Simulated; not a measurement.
Reactions of CH₆SSeSi (`S[SiH2]C[SeH]`).

Calculated with an electronic-structure code (gas phase, PBE0-D4/def2-TZVP geometries, no zero-point term in ΔE). CCSD(T)/CBS is the MP2 limit (def2-TZVPP, def2-QZVPP) plus CCSD(T) − MP2 in def2-TZVPP, frozen cores. This one scheme is used for every species. Functionals use def2-TZVPP. B3LYP here is the variant with VWN-RPA as its local correlation; programs differ in this. For Se outer-core shells are correlated without core-valence functions, which leaves a few kJ/mol of doubt a bond. Scalar relativity is left out up to krypton. Each species was taken in one conformer, which may not be the lowest. Close contacts that the SMILES don't draw, and that count in the energies: Se···Al 2.72 Å in `[OH][AlH][CH2][SeH]`.

```
                                                          reaction  ωB97X-V (eV)  HF/CBS(def2) (eV)  B3LYP-D4 (eV)  CCSD(T)/CBS(def2) (eV)
             `S[SiH2]C[SeH]` + `C=NC` → `C/N=C\[SiH2]S` + `C[SeH]`          0.16               0.21           0.13                    0.19
                        `S[SiH2]C[SeH]` + H₂O → `OC[SiH2]S` + H₂Se          0.53               0.47           0.56                    0.69
                        `S[SiH2]C[SeH]` + NH₃ → `NC[SiH2]S` + H₂Se          0.39               0.34           0.42                    0.49
                  `S[SiH2]C[SeH]` + CH₃OH → `CO[SiH2]S` + `C[SeH]`         -1.02              -1.21          -1.03                   -0.97
                  `S[SiH2]C[SeH]` + CH₃SH → `CS[SiH2]S` + `C[SeH]`         -0.70              -0.68          -0.72                   -0.68
               `S[SiH2]C[SeH]` + `BNC` → `BN(C)[SiH2]S` + `C[SeH]`         -0.39              -0.44          -0.39                   -0.39
   `S[SiH2]C[SeH]` + `O[SiH](F)F` → `F[SiH](F)O[SiH2]S` + `C[SeH]`         -1.18              -1.48          -1.23                   -1.16
`S[SiH2]C[SeH]` + `[OH][AlH2]` → `[OH][AlH][CH2][SeH]` + `[SiH3]S`         -0.14              -0.09          -0.15                   -0.16
                     `S[SiH2]C[SeH]` + H₂O → `OC[SeH]` + `[SiH3]S`          0.82               0.72           0.81                    0.96
```

Largest T1 diagnostic: 0.012, for `BN(C)[SiH2]S`.

Wall-clock times of runs on species here (3 to 13 atoms): PBE0-D4/def2-TZVPP single point (21 runs), 0.2 to 4.9 s each on 2 to 4 threads; wB97X-V/def2-TZVPP single point (21 runs), 0.5 to 12 s each on 2 to 4 threads; PBE0-D4/def2-TZVP relaxation (21 runs), 0.8 to 69 s each on 2 to 4 threads, plus one NVIDIA H100 GPU for one of the runs; PBE0-D4/def2-TZVP vibrational analysis (16 runs), 0.8 s to 2.7 min each on 2 to 4 threads, plus one NVIDIA H100 GPU for one of the runs. They ran on various AMD EPYC, Arm Neoverse and Intel Xeon processors (where recorded). Some hosts and some GPUs were shared, so the times are rough. The program was a development build.
